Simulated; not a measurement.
Fractional charge and spin in the 6p shell of neptunium: the spin-up occupation runs from 2 to 3 and the spin-down occupation from 2 to 3; the fullest corner is Np3+, [Hg] 5f(up 2, down 2) 6p(up 3, down 3). Calculated with a radial shooting solver on a logarithmic mesh with Libxc functionals: scalar-relativistic Kohn-Sham, r2SCAN, spin-polarised, spherical densities, finite nucleus; meta-GGA in the generalised Kohn-Sham scheme; Fermi nuclear charge, rms radius of each element as measured or else 0.836 A^(1/3) + 0.57 fm. Energy (eV) above the fullest corner. The planes named below are the two flat planes that join the four corners, with an edge along up + down = one added electron.

\begin{tabular}{lrrr}
down \ up & 2 & 2.5 & 3 \\ \hline
2 & 118.488 & 84.207 & 52.879 \\
2.5 & 84.207 & 53.176 & 25.031 \\
3 & 52.879 & 25.031 & 0.000 \\
\end{tabular}

Corners above the fullest one (they belong to Np4+ and the next ion): (up 3, down 2) 52.879 eV, (up 2, down 3) 52.879 eV, (up 2, down 2) 118.49 eV. With half an added electron in each spin the energy lies 0.297 eV from the planes, and with half an added electron in spin up alone -1.476 eV. The planes are only a guide here: the flat-plane condition holds for ground states with one frontier orbital, while this shell lies below other occupied shells, so the corners above the fullest one are inner-hole states and not the ground states of those ions.

Time and hardware: 6 timed runs behind this needed 0.36 to 0.39 s of wall time each (median 0.39 s), on one thread (processor not recorded).
